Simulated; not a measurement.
`CO[SiH2][GeH3]` + `F[SiH](F)S` → `CO[SiH2]S[SiH](F)F` + GeH₄  (cleavage of the Si–Ge bond)

Calculated with an electronic-structure code (gas phase, PBE0-D4/def2-TZVP geometries, no zero-point term in ΔE). CBS: MP2 limit from def2 TZ/QZ plus the TZ coupled-cluster correction, frozen cores. DFT in def2-TZVPP. For Ge outer-core shells are correlated without core-valence functions, which leaves a few kJ/mol of doubt a bond. Scalar relativity is left out up to krypton. One conformer a species, not always the lowest.

`CO[SiH2][GeH3]`:

```xyz
12

C    -0.520   -0.090   -1.928
O    -0.861   -0.915   -0.838
Si    0.095   -1.076    0.492
Ge    0.377    0.983    1.667
H    -1.289   -0.201   -2.693
H    -0.471    0.965   -1.635
H     0.446   -0.375   -2.362
H    -0.576   -2.077    1.356
H     1.446   -1.579    0.104
H     1.069    2.048    0.795
H     1.257    0.758    2.910
H    -0.972    1.560    2.133
```

`F[SiH](F)S`:

Cartesian coordinates in Å:
```
F -1.601 0.559 -0.132
Si -0.052 0.330 -0.380
F 0.672 1.514 0.385
S 0.571 -1.545 0.344
H 0.238 0.418 -1.818
H 0.172 -1.277 1.601
```

`CO[SiH2]S[SiH](F)F`:

```xyz
13

C    -1.093    0.463   -1.551
O    -0.941   -0.315   -0.382
Si    0.147   -1.521   -0.179
S     0.990   -1.292    1.774
Si    0.861    0.812    1.813
F     1.437    1.447    0.475
F     1.797    1.295    2.998
H    -0.144    0.584   -2.082
H    -1.457    1.449   -1.260
H    -1.823    0.002   -2.223
H    -0.480   -2.864   -0.195
H     1.188   -1.420   -1.233
H    -0.482    1.358    2.044
```

GeH₄:

Cartesian coordinates in Å:
```
Ge 0.000 0.000 0.000
H 0.808 1.005 0.831
H 0.123 0.352 -1.488
H -1.475 0.058 0.419
H 0.544 -1.415 0.237
```

```tsv
level	ΔE (kJ/mol)
PBE-D4	-57.1
SCS-MP2/def2-TZVPP	-68.0
CCSD(T)/def2-TZVPP	-62.8
SCS-MP2/def2-QZVPP	-69.4
```

Q: What does CCSD(T)/CBS give? (Estimate.)

A: Computed: -64.2 kJ/mol. The listed levels differ from it by 7.1, -3.8, 1.4, -5.2 kJ/mol.

Largest T1 diagnostic among the species: 0.012.

From PBE to PBE0 (25 % exact exchange), in def2-TZVPP and without D4, ΔE moves by −5.0 kJ/mol. The D4 term adds −9.7 kJ/mol with B3LYP and −5.4 kJ/mol with PBE0; it sums over pairs of atoms, weighted by their polarisabilities, and B3LYP, whose exchange is more repulsive, gets the larger term.

B3LYP here is the variant with VWN-RPA as its local correlation; programs differ in this.

CCSD(T)/CBS has its own doubt, a few kJ/mol and more with outer-core shells, so smaller differences from it don't rank the levels.

Wall times of runs on species here (5 to 13 atoms): PBE-D4/def2-TZVPP single point (4 runs), 0.8 to 3.6 s each on 2 to 4 threads, plus one NVIDIA H100 GPU for one of the runs; MP2/def2-QZVPP single point (3 runs), 4 to 29 s each on 2 to 4 threads, plus one NVIDIA H100 GPU for one of the runs; PBE0-D4/def2-TZVP relaxation (4 runs), 2.5 to 44 s each on 2 to 4 threads, plus one NVIDIA H100 GPU for one of the runs; PBE0-D4/def2-TZVP vibrational analysis (3 runs), 17 s to 2.8 min each on 2 to 4 threads. They ran on AMD EPYC 7R13 or Arm Neoverse V1 (where recorded). Some hosts and some GPUs were shared with other jobs. The program was a development build.
